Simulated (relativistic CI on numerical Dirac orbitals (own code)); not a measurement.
Line list: Electric-dipole lines, Bk LXXIII

Method of calculation: Dirac-Coulomb-Breit CI, KLI orbitals optimised for each configuration, a model potential for QED, unscaled Slater integrals (own radial code, finite nucleus).

Configuration list (outside the closed core [Ne]): 3s2 3p6 3d7, 3s2 3p5 3d8, 3s2 3p4 3d9, 3s 3p6 3d8, 3p6 3d9, 3s 3p5 3d9, 3s2 3p6 3d6 4s, 3s2 3p6 3d6 4p, 3s2 3p4 3d8 4s, 3s2 3p6 3d6 4d, 3s2 3p5 3d7 4s, 3s2 3p4 3d8 4p, 3s2 3p6 3d6 4f, 3s2 3p4 3d8 4d, 3s2 3p5 3d7 4p, 3s 3p5 3d8 4s, 3s2 3p6 3d5 4s2, 3s2 3p5 3d7 4d, 3s 3p5 3d8 4p, 3s2 3p6 3d5 4s 4p, 3s2 3p5 3d7 4f, 3s 3p6 3d7 4s, 3s2 3p6 3d6 5s, 3s 3p5 3d8 4d, 3s2 3p6 3d5 4s 4d, 3s2 3p5 3d6 4s2, 3s2 3p6 3d6 5p, 3p6 3d8 4s, 3s 3p6 3d7 4p, 3s2 3p6 3d6 5d, 3s2 3p6 3d6 5f, 3p6 3d8 4p, 3s 3p6 3d6 4s2, 3s2 3p5 3d7 5s. Levels of other configurations are missing.

| λ vac (nm) | Lower | Upper | A (s⁻¹) | E lower (10³ cm⁻¹) | E upper (10³ cm⁻¹) |
| --- | --- | --- | --- | --- | --- |
| 0.30893 | 3s2 3p6 3d7 4F_9/2 [1] | 3s2 3p5 3d7 4s 4F°_9/2 [259] | 3.59e+13 | 0.0 | 32369.9 |
| 0.31251 | 3s2 3p6 3d7 4F_9/2 [1] | 3s2 3p5 3d7 4s 2G°_9/2 [243] | 5.75e+13 | 0.0 | 31998.5 |
| 0.31270 | 3s2 3p6 3d7 2H_11/2 [8] | 3s2 3p5 3d7 4s 2I°_13/2 [380] | 8.44e+13 | 2131.8 | 34111.1 |
| 0.31300 | 3s2 3p6 3d7 4F_9/2 [1] | 3s2 3p5 3d7 4s 4G°_11/2 [240] | 3.37e+13 | 0.0 | 31948.8 |
| 0.31305 | 3s2 3p6 3d7 2D_5/2 [3] | 3s2 3p5 3d7 4s 2F°_7/2 [251] | 7.91e+13 | 252.5 | 32196.1 |
| 0.31319 | 3s2 3p6 3d7 4F_7/2 [4] | 3s2 3p5 3d7 4s 4G°_9/2 [366] | 5.68e+13 | 1978.7 | 33908.4 |
| 0.31333 | 3s2 3p6 3d7 4F_9/2 [5] | 3s2 3p5 3d7 4s 4G°_11/2 [369] | 7.29e+13 | 2041.2 | 33956.3 |
| 0.31362 | 3s2 3p6 3d7 4F_9/2 [1] | 3s2 3p5 3d7 4s 4G°_11/2 [237] | 7.22e+13 | 0.0 | 31886.0 |
| 0.32193 | 3s2 3p6 3d7 4F_9/2 [1] | 3s2 3p6 3d6 4p 2F°_7/2 [206] | 3.82e+13 | 0.0 | 31063.0 |
| 0.32231 | 3s2 3p6 3d7 4F_9/2 [1] | 3s2 3p6 3d6 4p 4F°_9/2 [204] | 3.44e+13 | 0.0 | 31025.6 |
| 0.32273 | 3s2 3p6 3d7 2H_11/2 [8] | 3s2 3p6 3d6 4p 2H°_11/2 [300] | 5.12e+13 | 2131.8 | 33117.2 |
| 0.34044 | 3s2 3p6 3d7 4F_9/2 [1] | 3s2 3p6 3d6 4p 2H°_11/2 [164] | 3.86e+13 | 0.0 | 29373.9 |
| 0.34059 | 3s2 3p6 3d7 4F_9/2 [1] | 3s2 3p6 3d6 4p 4F°_9/2 [163] | 3.23e+13 | 0.0 | 29360.7 |
| 0.68669 | 3s2 3p6 3d7 2H_9/2 [15] | 3s2 3p5 3d8 2F°_7/2 [71] | 3.32e+13 | 4121.2 | 18683.8 |
| 0.69218 | 3s2 3p6 3d7 4F_9/2 [5] | 3s2 3p5 3d8 2G°_9/2 [61] | 1.46e+13 | 2041.2 | 16488.4 |
| 0.69415 | 3s2 3p6 3d7 4F_7/2 [4] | 3s2 3p5 3d8 4D°_7/2 [60] | 1.37e+13 | 1978.7 | 16384.8 |
| 0.69578 | 3s2 3p5 3d8 2H°_11/2 [35] | 3s2 3p4 3d9 2G_9/2 [90] | 4.68e+13 | 8267.5 | 22639.9 |
| 0.69655 | 3s2 3p6 3d7 2H_11/2 [8] | 3s2 3p5 3d8 2G°_9/2 [61] | 3.42e+13 | 2131.8 | 16488.4 |
| 0.69717 | 3s2 3p6 3d7 4F_9/2 [5] | 3s2 3p5 3d8 4D°_7/2 [60] | 1.38e+13 | 2041.2 | 16384.8 |
| 0.69719 | 3s2 3p6 3d7 2F_7/2 [10] | 3s2 3p5 3d8 2F°_5/2 [63] | 2.77e+13 | 2234.0 | 16577.3 |
| 0.70147 | 3s2 3p6 3d7 4P_5/2 [7] | 3s2 3p5 3d8 4D°_7/2 [60] | 1.66e+13 | 2129.0 | 16384.8 |
| 0.70292 | 3s2 3p6 3d7 2H_9/2 [15] | 3s2 3p5 3d8 2H°_9/2 [69] | 1.95e+13 | 4121.2 | 18347.6 |
| 0.75529 | 3s2 3p5 3d8 4G°_11/2 [19] | 3s 3p6 3d8 4F_9/2 [73] | 3.34e+13 | 5980.9 | 19220.9 |
| 1.5381 | 3s2 3p6 3d7 4F_9/2 [1] | 3s2 3p5 3d8 2F°_7/2 [25] | 6.30e+12 | 0.0 | 6501.6 |
| 1.5499 | 3s2 3p6 3d7 4F_7/2 [4] | 3s2 3p5 3d8 2D°_5/2 [37] | 3.16e+12 | 1978.7 | 8430.7 |
| 1.5563 | 3s2 3p6 3d7 4F_9/2 [5] | 3s2 3p5 3d8 2G°_7/2 [38] | 5.09e+12 | 2041.2 | 8466.8 |
| 1.5651 | 3s2 3p6 3d7 2D_5/2 [3] | 3s2 3p5 3d8 2P°_3/2 [28] | 4.64e+12 | 252.5 | 6642.1 |
| 1.5699 | 3s2 3p6 3d7 2H_11/2 [8] | 3s2 3p5 3d8 2G°_9/2 [40] | 4.99e+12 | 2131.8 | 8501.6 |
| 1.5921 | 3s2 3p6 3d7 2D_5/2 [3] | 3s2 3p5 3d8 2D°_5/2 [27] | 3.20e+12 | 252.5 | 6533.5 |
| 1.6142 | 3s2 3p6 3d7 4F_9/2 [1] | 3s2 3p5 3d8 4F°_9/2 [23] | 3.15e+12 | 0.0 | 6195.0 |

Terms are leading LS components. Brackets give the number of a level in order of energy, since labels repeat. The list gives strong lines, with weight on those to low levels, without lines whose two gauges differ by over a factor of 2.5, among the lowest 400 of 9870 levels, so that lines to higher ones, which can be the strongest, are missing. Levels whose partners in the same complex of configurations lie outside the list can be far off, and so can their lines. Rates are taken at the computed energies, electric ones in the length gauge.

At this charge energies of transitions that change n are usually good to better than 1 %, and those within a shell (Δn = 0) to a few per cent.

LS names give the leading component of a level, which can be under half, so a name can repeat, a term be missing and a line seem to break the LS rules.

Timing: the run behind this took 15 s (wall time) on one thread (processor not recorded).
